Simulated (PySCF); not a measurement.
Someone meant to run CASSCF(8,6)/6-31G (PySCF) on C3H6Si, singlet, geometry from GFN2-xTB.

PySCF was given this input:
```python
from pyscf import gto, scf, mcscf
import numpy

mol = gto.M(
    atom='''
Si   -0.38899740   -0.58284897   -0.43516868
C    -1.78964912    0.15893730    0.60926038
C     1.17688432    0.31298191   -0.01682829
C     2.19112697    0.89712498    0.25772308
H    -0.65743343   -0.39586877   -1.86718525
H    -0.20448568   -2.00494994   -0.11693105
H    -1.58876616    0.05279494    1.67188466
H    -1.91687952    1.21840627    0.40400822
H    -2.73598435   -0.33319451    0.40172503
H     3.07933976    1.40843250    0.49792895
''',
    basis='6-31g',
    verbose=4,
)

mf = scf.RHF(mol)
mf.kernel()
mc = mcscf.CASSCF(mf, 8, 6)
mc.fix_spin_(ss=0.0)
mc.kernel()
occ = numpy.linalg.eigvalsh(mc.fcisolver.make_rdm1(mc.ci, mc.ncas, mc.nelecas))[::-1]
ss = mc.fcisolver.spin_square(mc.ci, mc.ncas, mc.nelecas)[0]
print('natural occupations', occ.round(4), ' <S^2>', round(ss, 4))
```

It wrote (shortened):

```
PySCF version 2.14.0

[INPUT] verbose = 4
[INPUT] num. atoms = 10
[INPUT] num. electrons = 38
[INPUT] charge = 0
[INPUT] spin (= nelec alpha-beta = 2S) = 0
[INPUT] symmetry False subgroup None
[INPUT] Mole.unit = angstrom
[INPUT] Symbol           X                Y                Z      unit          X                Y                Z       unit  Magmom
[...]
nuclear repulsion = 137.21878608421
number of shells = 34
number of NR pGTOs = 136
number of NR cGTOs = 52
basis = 6-31g
ecp = {}

******** <class 'pyscf.scf.hf.RHF'> ********
method = RHF
initial guess = minao
damping factor = 0
level_shift factor = 0
DIIS = <class 'pyscf.scf.diis.CDIIS'>
diis_start_cycle = 1
diis_space = 8
diis_damp = 0
SCF conv_tol = 1e-09
SCF conv_tol_grad = None
SCF max_cycles = 50
direct_scf = True
direct_scf_tol = 1e-13
Set gradient conv threshold to 3.16228e-05
Initial guess from minao.
init E= -406.250858420251
[...]
cycle= 1 E= -405.839937599404  delta_E= 0.411  |g|= 0.272  |ddm|=  2.7
[...]
cycle= 2 E= -405.872345983339  delta_E= -0.0324  |g|= 0.0685  |ddm|= 0.784
[...]
cycle= 3 E= -405.874385212531  delta_E= -0.00204  |g|= 0.0306  |ddm|= 0.258
[...]
cycle= 4 E= -405.874624095418  delta_E= -0.000239  |g|= 0.00791  |ddm|= 0.0387
[...]
cycle= 5 E= -405.874642442815  delta_E= -1.83e-05  |g|= 0.00113  |ddm|= 0.0135
[...]
cycle= 6 E= -405.87464308224  delta_E= -6.39e-07  |g|= 0.000309  |ddm|= 0.00199
[...]
cycle= 7 E= -405.874643137592  delta_E= -5.54e-08  |g|= 0.000114  |ddm|= 0.000625
[...]
cycle= 8 E= -405.874643150125  delta_E= -1.25e-08  |g|= 5.05e-05  |ddm|= 0.000277
[...]
cycle= 9 E= -405.874643153651  delta_E= -3.53e-09  |g|= 2.82e-05  |ddm|= 0.000112
[...]
cycle= 10 E= -405.874643155246  delta_E= -1.59e-09  |g|= 9.35e-06  |ddm|= 0.000102
[...]
cycle= 11 E= -405.87464315541  delta_E= -1.64e-10  |g|= 9.81e-07  |ddm|= 4.24e-05
[...]
Extra cycle  E= -405.874643155412  delta_E= -2.27e-12  |g|= 4.23e-07  |ddm|= 2.59e-06
converged SCF energy = -405.874643155412

******** <class 'pyscf.mcscf.mc1step.CASSCF'> ********
CAS (3e+3e, 8o), ncore = 16, nvir = 28
max_cycle_macro = 50
max_cycle_micro = 4
conv_tol = 1e-07
conv_tol_grad = None
orbital rotation max_stepsize = 0.02
orbital rotation threshold for CI restart = 0.01
augmented hessian ah_max_cycle = 30
augmented hessian ah_conv_tol = 1e-12
augmented hessian ah_linear dependence = 1e-14
augmented hessian ah_level shift = 1e-08
augmented hessian ah_start_tol = 2.5
augmented hessian ah_start_cycle = 3
augmented hessian ah_grad_trust_region = 3
kf_trust_region = 3
kf_interval = 4
ci_response_space = 4
ci_grad_trust_region = 3
with_dep4 0
natorb = False
canonicalization = True
sorting_mo_energy = False
ao2mo_level = 2
internal_rotation = False
******** <class 'pyscf.fci.addons.SpinPenaltyFCISolver'> ********
max. cycles = 50
conv_tol = 1e-08
davidson only = True
linear dependence = 1e-12
level shift = 0.001
max iter space = 12
nroots = 1
pspace_size = 400
spin = None
CASCI E = -405.901468225085  S^2 = 0.0000000
Set conv_tol_grad to 0.000316228
macro iter   1 ( 21 JK    4 micro), CASSCF E = -405.944575581831  dE = -4.31073567e-02  S^2 = 0.0000000
               |grad[o]|=0.037  |grad[c]|=0.0448  |ddm|=0.0669  |maxRot[o]|=0.304
macro iter   2 ( 21 JK    4 micro), CASSCF E = -405.955877936453  dE = -1.13023546e-02  S^2 = 0.0000000
               |grad[o]|=0.0223  |grad[c]|=0.0272  |ddm|=0.0213  |maxRot[o]|=0.279
macro iter   3 ( 21 JK    4 micro), CASSCF E = -405.958881743073  dE = -3.00380662e-03  S^2 = 0.0000000
               |grad[o]|=0.0152  |grad[c]|=0.0163  |ddm|=0.00776  |maxRot[o]|= 0.15
macro iter   4 ( 21 JK    4 micro), CASSCF E = -405.960691861822  dE = -1.81011875e-03  S^2 = 0.0000000
               |grad[o]|=0.00497  |grad[c]|=0.0088  |ddm|=0.0041  |maxRot[o]|=0.298
macro iter   5 ( 21 JK    4 micro), CASSCF E = -405.962383062062  dE = -1.69120024e-03  S^2 = 0.0000000
               |grad[o]|=0.00331  |grad[c]|=0.00533  |ddm|=0.00195  |maxRot[o]|=0.295
macro iter   6 ( 20 JK    4 micro), CASSCF E = -405.962741656369  dE = -3.58594307e-04  S^2 = 0.0000000
               |grad[o]|=0.00178  |grad[c]|=0.00256  |ddm|=0.0012  |maxRot[o]|=0.287
macro iter   7 (  9 JK    2 micro), CASSCF E = -405.962745012679  dE = -3.35631046e-06  S^2 = 0.0000000
               |grad[o]|=0.000439  |grad[c]|=0.000185  |ddm|=0.00024  |maxRot[o]|=0.0098
macro iter   8 (  3 JK    1 micro), CASSCF E = -405.962745024893  dE = -1.22139454e-08  S^2 = 0.0000000
               |grad[o]|=4.8e-05  |grad[c]|=4.44e-05  |ddm|=    0  |maxRot[o]|=0.000446
1-step CASSCF converged in   8 macro (137 JK  27 micro) steps
CASSCF canonicalization
Density matrix diagonal elements [1.97534514 1.9352192  1.93788234 0.03793948 0.0647279  0.0054143
 0.03970732 0.00376433]
CASSCF energy = -405.962745024893
CASCI E = -405.962745024893  E(CI) = -7.36555260137936  S^2 = 0.0000000
natural occupations [1.9803e+00 1.9352e+00 1.9330e+00 6.4800e-02 6.4700e-02 1.8100e-02
 2.6000e-03 1.3000e-03]  <S^2> 0.0
```

Task: Find the mistake and give the fix.

Result: The numbers of orbitals and electrons are swapped; PySCF takes orbitals first. The run ends without an error, but with the wrong result: -405.96275 Eh against -405.94883 Eh for the correct input (-8.73 kcal/mol). Mend: CASSCF(mf, 6, 8).
```diff
 mf.kernel()
-mc = mcscf.CASSCF(mf, 8, 6)
+mc = mcscf.CASSCF(mf, 6, 8)
 mc.fix_spin_(ss=0.0)
```
